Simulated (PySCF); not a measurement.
Stepwise substitution at one centre (In N(CH3)2-SH). Isolated molecules, 0 K electronic values unless said otherwise. One relaxed conformer stands for each flexible species; it need not be the lowest. Strings in code marks are SMILES.

The T1 excitation (TDA) from two functionals at the same geometries (PBE0-D3(BJ)/def2-SVP), both in PySCF: PBE-D3(BJ)/def2-TZVP and ωB97X-D3(BJ)/def2-TZVP. Excitations are Tamm–Dancoff values on a coarser integration grid. The basis has no diffuse functions, so Rydberg states are missing or too high.

```tsv
species	ωB97X-D3(BJ)/def2-TZVP (eV)
0 of 3 N(CH3)2 replaced by SH	3.97
1 of 3 N(CH3)2 replaced by SH	3.88
2 of 3 N(CH3)2 replaced by SH (`C[N](C)[In]([SH])[SH]`)	4.00
3 of 3 N(CH3)2 replaced by SH	4.69
```

Q: What does PBE-D3(BJ)/def2-TZVP give for each?

A: 
- 0 of 3 N(CH3)2 replaced by SH: 2.62
- 1 of 3 N(CH3)2 replaced by SH: 2.50
- 2 of 3 N(CH3)2 replaced by SH (`C[N](C)[In]([SH])[SH]`): 2.55
- 3 of 3 N(CH3)2 replaced by SH: 3.50
Over these rows, drawn at random from the members with no instability flagged (it was tested for open shells, ions and some series alone), PBE minus ωB97X-D3(BJ): mean -1.34 eV, from -1.45 eV to -1.18 eV.
